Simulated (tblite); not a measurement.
C6H8N2S.
Atom-mapped SMILES: `[CH3:1][S:2][c:3]1[cH:4][cH:5][c:6]([NH2:7])[cH:8][n:9]1` (hydrogens: H10, H11, H12 on C1; H13 on C4; H14 on C5; H15, H16 on N7; H17 on C8)

Computed with GFN2-xTB (tblite), gas phase: Langevin dynamics at 600 K from the optimised GFN2-xTB geometry, time step 0.5 fs, friction 0.01 fs⁻¹, 2000 steps. The instantaneous temperature is 2·E(kin)/(3Nk) with all 3N coordinates.

| t (fs) | T (K) | E(pot) above start (eV) | C1–S2 (Å) | S2–C3 (Å) | C3–C4 (Å) | C4–C5 (Å) | C5–C6 (Å) | C1–H10 (Å) | C1–S2–C3–C4 (°) |
| --- | --- | --- | --- | --- | --- | --- | --- | --- | --- |
| 0 | 518 | 0.000 | 1.812 | 1.761 | 1.395 | 1.376 | 1.401 | 1.085 | 179 |
| 25 | 346 | 0.757 | 1.805 | 1.812 | 1.394 | 1.399 | 1.391 | 1.073 | -175 |
| 50 | 498 | 0.887 | 1.821 | 1.765 | 1.396 | 1.366 | 1.360 | 1.120 | 170 |
| 75 | 479 | 0.840 | 1.831 | 1.742 | 1.399 | 1.395 | 1.368 | 1.101 | 167 |
| 100 | 430 | 1.010 | 1.842 | 1.837 | 1.400 | 1.382 | 1.371 | 1.058 | 175 |
| 125 | 569 | 1.110 | 1.839 | 1.722 | 1.409 | 1.367 | 1.389 | 1.087 | 166 |
| 150 | 573 | 0.998 | 1.841 | 1.740 | 1.421 | 1.398 | 1.430 | 1.085 | 157 |
| 175 | 655 | 0.978 | 1.784 | 1.719 | 1.381 | 1.411 | 1.368 | 1.098 | 158 |
| 200 | 509 | 1.140 | 1.814 | 1.722 | 1.363 | 1.435 | 1.364 | 1.089 | 170 |
| 225 | 451 | 1.297 | 1.837 | 1.780 | 1.369 | 1.432 | 1.388 | 1.058 | 180 |
| 250 | 749 | 0.878 | 1.832 | 1.806 | 1.389 | 1.420 | 1.379 | 1.086 | 176 |
| 275 | 575 | 1.077 | 1.789 | 1.748 | 1.381 | 1.438 | 1.419 | 1.121 | -170 |
| 300 | 523 | 1.435 | 1.875 | 1.775 | 1.405 | 1.415 | 1.447 | 1.065 | -179 |
| 325 | 748 | 0.920 | 1.824 | 1.739 | 1.392 | 1.385 | 1.469 | 1.074 | -178 |
| 350 | 394 | 1.481 | 1.825 | 1.820 | 1.424 | 1.348 | 1.425 | 1.139 | 156 |
| 375 | 563 | 1.072 | 1.791 | 1.839 | 1.425 | 1.327 | 1.376 | 1.116 | 180 |
| 400 | 294 | 1.295 | 1.852 | 1.754 | 1.438 | 1.359 | 1.366 | 1.063 | 165 |
| 425 | 499 | 0.791 | 1.746 | 1.721 | 1.421 | 1.387 | 1.433 | 1.102 | 175 |
| 450 | 442 | 1.011 | 1.878 | 1.738 | 1.407 | 1.371 | 1.432 | 1.096 | 161 |
| 475 | 482 | 1.108 | 1.774 | 1.747 | 1.362 | 1.374 | 1.390 | 1.087 | 168 |
| 500 | 601 | 1.201 | 1.831 | 1.889 | 1.391 | 1.368 | 1.394 | 1.027 | 157 |
| 525 | 608 | 1.018 | 1.790 | 1.775 | 1.369 | 1.367 | 1.396 | 1.154 | 157 |
| 550 | 583 | 1.181 | 1.861 | 1.733 | 1.392 | 1.352 | 1.393 | 1.175 | 163 |
| 575 | 815 | 0.946 | 1.825 | 1.761 | 1.387 | 1.396 | 1.370 | 1.056 | 158 |
| 600 | 412 | 1.508 | 1.842 | 1.767 | 1.371 | 1.439 | 1.342 | 1.011 | 136 |
| 625 | 575 | 1.031 | 1.803 | 1.779 | 1.388 | 1.475 | 1.406 | 1.134 | 148 |
| 650 | 490 | 1.124 | 1.810 | 1.745 | 1.392 | 1.440 | 1.427 | 1.157 | 147 |
| 675 | 592 | 1.209 | 1.839 | 1.834 | 1.370 | 1.462 | 1.417 | 1.039 | 138 |
| 700 | 680 | 1.232 | 1.830 | 1.799 | 1.369 | 1.433 | 1.432 | 1.017 | 144 |
| 725 | 714 | 1.195 | 1.832 | 1.748 | 1.359 | 1.408 | 1.397 | 1.118 | 152 |
| 750 | 545 | 1.781 | 1.822 | 1.799 | 1.382 | 1.467 | 1.429 | 1.152 | 164 |
| 775 | 682 | 1.092 | 1.866 | 1.795 | 1.407 | 1.412 | 1.352 | 1.114 | 170 |
| 800 | 763 | 0.741 | 1.816 | 1.723 | 1.403 | 1.359 | 1.411 | 1.050 | 176 |
| 825 | 529 | 1.065 | 1.841 | 1.813 | 1.398 | 1.347 | 1.473 | 1.126 | 170 |
| 850 | 533 | 0.966 | 1.829 | 1.714 | 1.413 | 1.414 | 1.407 | 1.121 | 163 |
| 875 | 400 | 1.478 | 1.870 | 1.747 | 1.458 | 1.417 | 1.353 | 1.047 | 170 |
| 900 | 820 | 1.315 | 1.902 | 1.790 | 1.481 | 1.389 | 1.384 | 1.122 | 175 |
| 925 | 814 | 1.182 | 1.815 | 1.794 | 1.450 | 1.339 | 1.467 | 1.108 | -179 |
| 950 | 674 | 1.094 | 1.896 | 1.714 | 1.438 | 1.317 | 1.473 | 1.099 | -169 |
| 975 | 704 | 1.054 | 1.799 | 1.827 | 1.408 | 1.337 | 1.449 | 1.039 | -155 |
| 1000 | 711 | 1.164 | 1.825 | 1.754 | 1.357 | 1.364 | 1.446 | 1.101 | -161 |

Problem. From 500 fs on, how do temperature and potential energy compare with equipartition?

Solution. The mean temperature of these 21 frames is 631 K against the target 600 K, and the mean potential energy 1.17 eV against 45 × kT/2 = 1.16 eV for 45 classical harmonic modes. For 17 atoms in a canonical ensemble the temperature itself scatters by T·√(2/(3N)) = 119 K; here its standard deviation is 120 K. The whole run lasts only 10 friction times of 100 fs, so these averages carry a wide statistical error.

Problem. What are the kinetic and total energies of the listed frame with the highest potential energy?

Solution. The one at 750 fs, 1.781 eV above the start. Its kinetic energy is 3NkT/2 = 1.198 eV at 545 K, so the sum is 2.98 eV; over the listed frames the sum runs from 1.14 to 3.12 eV, since the thermostat adds and removes energy.

Problem. How much do the listed bonds fluctuate from 500 fs on?

Solution. 
| bond | at the start (Å) | mean (Å) | standard deviation (Å) |
| --- | --- | --- | --- |
| C1–S2 | 1.812 | 1.835 | 0.029 |
| S2–C3 | 1.761 | 1.776 | 0.042 |
| C3–C4 | 1.395 | 1.399 | 0.032 |
| C4–C5 | 1.376 | 1.395 | 0.045 |
| C5–C6 | 1.401 | 1.410 | 0.038 |
| C1–H10 | 1.085 | 1.094 | 0.050 |

The motion is classical and holds no zero-point motion.

What follows is the cost of the whole dynamics run. On an Intel Xeon Platinum 8488C with one thread (shared host), this took 16 s of wall time and 0.18 GiB of memory at its peak.
